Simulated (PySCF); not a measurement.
A GIAO shielding run with PySCF 2.14.0 with density-fitted response routines (density fitting, non-relativistic, gas phase) on `InChI=1S/C8H8O2/c1-10-8-4-2-7(6-9)3-5-8/h2-6H,1H3`:

```
{"job": {"kind": "nmr", "xc": "wB97X-D", "basis": "pcSseg-1", "pop": false}, "charge": 0, "multiplicity": 1}
C     -2.745160     0.174248    -0.120474
O     -1.752980    -0.787852    -0.359424
C     -0.466765    -0.467710    -0.153502
C     -0.031689     0.795279     0.281464
C      1.324728     1.025860     0.465160
C      2.263636     0.017857     0.222445
C      3.697990     0.279945     0.424954
O      4.162275     1.328171     0.803174
C      1.818159    -1.238747    -0.212269
C      0.469491    -1.485351    -0.400020
H     -3.705829    -0.305294    -0.345053
H     -2.748031     0.505053     0.932519
H     -2.624866     1.056672    -0.772396
H     -0.745551     1.595765     0.476237
H      1.689522     1.998862     0.803053
H      4.363038    -0.594186     0.197501
H      2.547748    -2.031458    -0.403474
H      0.100833    -2.455782    -0.736569
```

Hardware: 1 thread of an x86-64 server CPU, shared host.

(1) How large is the calculation?

(2) How long does it take?

(3) And these other runs on the same molecule and hardware: GIAO shielding at PBE0/pcSseg-1?

## Answers

(1) 72 electrons, 210 basis functions and 1082 auxiliary functions.

(2) 76 s of wall time, with 15 SCF cycles and 7 response iterations. Times on a shared host scatter by some tens of per cent.

(3) PBE0/pcSseg-1: 210 functions, 53 s.
